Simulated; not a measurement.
The numbers below are computed, except where a source is named.
Problem. All-electron atom: Bh4+ in [Rn] 5f14 6d3. Level of theory: Dirac Kohn-Sham, PBEsol, spin-unpolarised, spherical densities, point nucleus; open shells are shared between the two j in proportion to 2j + 1 (a radial shooting solver on a logarithmic mesh with Libxc functionals). Some entries of the table are withheld. Estimate them.

orbital  occ.  eigenvalue (hartree)  <r> (bohr)  r(max) (bohr)
1s1/2       2             -6253.112     0.01063       0.005886
2s1/2       2             -1243.991     0.04374        0.03762
2p1/2       2             -1203.638     0.03451        0.02535
2p3/2       4             -894.3498     0.04706        0.03652
3s1/2       2             -329.6797      0.1154         0.1077
3p1/2       2                   (1)      0.1074        0.09870
3p3/2       4                   (2)      0.1298         0.1205
3d3/2       4             -211.6176      0.1109        0.09142
3d5/2       6             -198.3115      0.1171        0.09686
4s1/2       2             -92.54931      0.2480         0.2387
4p1/2       2             -84.17478      0.2445         0.2337
4p3/2       4             -63.47477      0.2861         0.2741
4d3/2       4             -50.99746      0.2781         0.2601
4d5/2       6             -47.51369      0.2895         0.2708
4f5/2       6                   (3)         (4)         0.2230
4f7/2       8                   (5)         (6)         0.2275
5s1/2       2             -23.85647      0.4959         0.4790
5p1/2       2             -20.27987      0.5075         0.4864
5p3/2       4             -14.57764      0.5921         0.5642
5d3/2       4              -9.53108      0.6346         0.5884
5d5/2       6              -8.70930      0.6614         0.6113
6s1/2       2              -5.11788       1.049         0.9746
6p1/2       2              -3.94271       1.138          1.038
5f5/2       6              -2.92659      0.8184         0.6807
6p3/2       4              -2.89435       1.372          1.240
5f7/2       8              -2.77573      0.8397         0.6948
6d3/2     1.2                   (7)       1.769          1.525
6d5/2     1.8                   (8)       1.856          1.603
7s1/2       0              -1.50774       2.359          2.182
7p1/2       0              -1.20931       2.669          2.456
7p3/2       0              -1.02108       3.100          2.904

Solution. 
(1) 3p1/2 eigenvalue (hartree): -311.6875
(2) 3p3/2 eigenvalue (hartree): -237.6560
(3) 4f5/2 eigenvalue (hartree): -31.08750
(4) 4f5/2 <r> (bohr): 0.2696
(5) 4f7/2 eigenvalue (hartree): -30.08319
(6) 4f7/2 <r> (bohr): 0.2750
(7) 6d3/2 eigenvalue (hartree): -1.60296
(8) 6d5/2 eigenvalue (hartree): -1.51485

Run time: the calculation behind this needed 0.32 s on one thread (processor not recorded).
